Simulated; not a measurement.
Reactions of `O[SiH](F)[NH][GeH3]`.

Isolated molecules relaxed with PBE0-D4/def2-TZVP; ΔE leaves out vibrations. CCSD(T)/CBS adds triple-zeta CCSD(T) − MP2 to the extrapolated MP2 energy (def2 sets, frozen cores). This one scheme is used for every species. For Ge, Se outer-core shells are correlated without core-valence functions, which leaves a few kJ/mol of doubt a bond. Scalar relativity is left out up to krypton. Each species was taken in one conformer, which may not be the lowest.

```
                                                                          reaction  CCSD(T)/CBS(def2) (eV)
`O[SiH](F)[NH][GeH3]` + `O[SiH](Cl)CF` → `F[CH2][GeH3]` + `O[Si@H](F)N[Si@H](O)Cl`                   -0.64
      `O[SiH](F)[NH][GeH3]` + `O[SiH](O)S` → `O[SiH](O)S[SiH](O)F` + `[NH2][GeH3]`                    0.06
                      `O[SiH](F)[NH][GeH3]` + `NCS` → `NC[S][GeH3]` + `N[SiH](O)F`                   -0.48
  `O[SiH](F)[NH][GeH3]` + `N[SiH](O)Cl` → `O[Si@H](F)N[Si@H](O)Cl` + `[NH2][GeH3]`                   -0.01
                        `O[SiH](F)[NH][GeH3]` + H–F → `O[SiH](F)F` + `[NH2][GeH3]`                       ?
   `O[SiH](F)[NH][GeH3]` + `C[SiH](N)O` → `C[Si@H](O)N[Si@@H](O)F` + `[NH2][GeH3]`                   -0.04
                       `O[SiH](F)[NH][GeH3]` + H₂Se → `[GeH3][SeH]` + `N[SiH](O)F`                       ?
 `O[SiH](F)[NH][GeH3]` + `C[SiH2][GeH3]` → `C[SiH2][SiH](O)F` + `[GeH3][NH][GeH3]`                    1.14
                      `O[SiH](F)[NH][GeH3]` + `OBF` → `FB[O][GeH3]` + `N[SiH](O)F`                   -0.16
    `O[SiH](F)[NH][GeH3]` + `CN[SiH2]Cl` → `CN([SiH2]Cl)[SiH](O)F` + `[NH2][GeH3]`                       ?
```

Problem. Fill in the missing values. (Best estimate.)

Solution. The program gave: `O[SiH](F)[NH][GeH3]` + H–F → `O[SiH](F)F` + `[NH2][GeH3]`: -0.75 eV; `O[SiH](F)[NH][GeH3]` + H₂Se → `[GeH3][SeH]` + `N[SiH](O)F`: -0.49 eV; `O[SiH](F)[NH][GeH3]` + `CN[SiH2]Cl` → `CN([SiH2]Cl)[SiH](O)F` + `[NH2][GeH3]`: +0.13 eV.

Largest T1 diagnostic: 0.013, for `OBF`.

Wall times of runs on species here (2 to 15 atoms): PBE0-D4/def2-TZVP relaxation (24 runs), 0.76 s to 2.4 min each on 2 to 4 threads, plus one NVIDIA H100 GPU for 5 of the runs; PBE0-D4/def2-TZVP vibrational analysis (19 runs), 1.2 s to 4.6 min each on 2 to 4 threads, plus one NVIDIA H100 GPU for one of the runs. They ran on various AMD EPYC, Arm Neoverse and Intel Xeon processors (where recorded). Some hosts and some GPUs were shared with other jobs. The program was a development build.
